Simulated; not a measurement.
Program: an electronic-structure code. Geometries: PBE0-D4/def2-TZVP. ΔE: electronic, gas phase. CCSD(T)/CBS adds triple-zeta CCSD(T) − MP2 to the extrapolated MP2 energy (def2 sets, frozen cores). Functionals use def2-TZVPP. For Ge outer-core shells are correlated without core-valence functions, which leaves a few kJ/mol of doubt a bond. Scalar relativity is left out up to krypton. Each species was taken in one conformer, which may not be the lowest.

Consider the germylene loss: `B[CH2][AlH][GeH3]` → `B[CH2][AlH2]` + `[GeH2]`.

`B[CH2][AlH][GeH3]`:

```xyz
12

B    -1.697    0.757   -0.639
C    -1.263    0.831    0.803
Al    0.707    0.605    0.673
Ge    1.636   -1.414   -0.413
H    -1.799   -0.304   -1.192
H    -1.851    1.754   -1.288
H    -1.415    1.757    1.360
H    -1.464   -0.063    1.412
H     1.625    1.710    1.347
H     0.753   -2.655   -0.180
H     1.710   -1.211   -1.941
H     3.059   -1.768    0.059
```

`B[CH2][AlH2]`:

Cartesian coordinates in Å:
```
B -0.532 -0.858 -0.967
C -0.745 0.314 -0.041
Al 1.008 0.512 0.867
H -0.087 -0.696 -2.070
H -0.709 -1.982 -0.585
H -1.418 0.157 0.809
H -0.866 1.297 -0.508
H 2.090 1.494 0.256
H 1.259 -0.237 2.239
```

`[GeH2]`:

```xyz
3

Ge    0.130   -0.065   -0.733
H     1.042    0.198    0.548
H    -1.172   -0.133    0.185
```

```csv
species,B2PLYP energy (Eh)
`B[CH2][AlH][GeH3]`,-2386.65005
`B[CH2][AlH2]`,-308.80651
`[GeH2]`,-2077.77148
```

(1) Work out ΔE.

Largest T1 diagnostic among the species: 0.012.

Results:

(1) ΔE = (-308.80651) + (-2077.77148) − (-2386.65005) = 0.07206 Eh = +189.2 kJ/mol. CCSD(T)/CBS gives +202.1 kJ/mol.

From PBE to PBE0 (25 % exact exchange), in def2-TZVPP and without D4, ΔE moves by +7.6 kJ/mol. In def2-TZVPP, CCSD(T) changes the Hartree–Fock value by +41.9 kJ/mol (the triples alone add +5.9 kJ/mol) and MP2 changes it by +53.7 kJ/mol. The D4 term adds +11.4 kJ/mol with B3LYP and +6.5 kJ/mol with PBE0; it sums over pairs of atoms, weighted by their polarisabilities, and B3LYP, whose exchange is more repulsive, gets the larger term.

B3LYP here is the variant with VWN-RPA as its local correlation; programs differ in this.

Wall-clock times of runs on species here (3 to 12 atoms): PBE0-D4/def2-TZVPP single point (3 runs), 0.55 to 3.7 s each on 2 to 4 threads; CCSD(T)/def2-TZVPP single point (3 runs), 1.2 s to 3.1 min each on 2 to 4 threads; PBE0-D4/def2-TZVP relaxation (3 runs), 2.7 to 34 s each on 2 to 4 threads; PBE0-D4/def2-TZVP vibrational analysis (2 runs), 3 to 62 s each on 2 threads. They ran on Arm Neoverse V1 or Arm Neoverse V2 (where recorded). Some hosts were shared, so the times are rough. The program was a development build.
